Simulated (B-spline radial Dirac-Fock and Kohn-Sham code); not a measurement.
# Ionisation energies of curium ions, computed and tabulated

These are calculated numbers from a radial finite-basis atomic code; the model is Dirac-Fock (average of configuration) total-energy differences with a finite nucleus, the Breit interaction including its frequency dependence, and self-energy and vacuum-polarisation corrections. Each value is the difference of the configuration-average energies of two neighbouring ions in their tabulated ground configurations. No correlation. NIST's values refer to the lowest levels; many for high charge states are themselves semi-empirical or theoretical. Where a p, d or f shell is open in either ion the computed value averages over both j values and all terms, while the table refers to the lowest levels; that difference holds spin-orbit splitting (largest in heavy or highly charged ions), term energies where several electrons share open shells, and correlation, and it can reach 10 % or more.

| ion | configuration | computed (eV) | NIST (eV) | kind | NIST − computed (eV) |
| --- | --- | --- | --- | --- | --- |
| Cm³⁸⁺ | [Kr] 4d10 4f12 | 1732.3 | 1650 ± 80 | theoretical | -82.27 |
| Cm³⁹⁺ | [Kr] 4d10 4f11 | 1803.8 | 1730 ± 90 | theoretical | -73.79 |
| Cm⁴⁰⁺ | [Kr] 4d10 4f10 | 1876.4 | 1810 ± 90 | theoretical | -66.36 |
| Cm⁴¹⁺ | [Kr] 4d10 4f9 | 1950.0 | 1890 ± 90 | theoretical | -59.99 |
| Cm⁴²⁺ | [Kr] 4d10 4f8 | 2024.7 | 1980 ± 100 | theoretical | -44.66 |
| Cm⁴³⁺ | [Kr] 4d10 4f7 | 2100.4 | 2060 ± 100 | theoretical | -40.37 |
| Cm⁴⁴⁺ | [Kr] 4d10 4f6 | 2177.1 | 2160 ± 110 | theoretical | -17.12 |
| Cm⁴⁵⁺ | [Kr] 4d10 4f5 | 2254.9 | 2240 ± 110 | theoretical | -14.89 |
| Cm⁴⁶⁺ | [Kr] 4d10 4f4 | 2333.7 | 2320 ± 120 | theoretical | -13.70 |
| Cm⁴⁷⁺ | [Kr] 4d10 4f3 | 2413.5 | 2410 ± 120 | theoretical | -3.52 |
| Cm⁴⁸⁺ | [Kr] 4d10 4f2 | 2494.4 | 2490 ± 120 | theoretical | -4.37 |
| Cm⁴⁹⁺ | [Kr] 4d10 4f1 | 2576.2 | 2580 ± 120 | theoretical | +3.77 |
| Cm⁵⁰⁺ | [Kr] 4d10 | 3004.1 | 2976 ± 4 | theoretical | -28.14 |

**Question.** Where in this range is the largest relative jump, and why?

**Answer.** From Cm⁴⁹⁺ (2576.2 eV) to Cm⁵⁰⁺ (3004.1 eV), a factor of 1.17. The configuration goes from [Kr] 4d10 4f1 to [Kr] 4d10, so the next electron comes out of a deeper subshell.
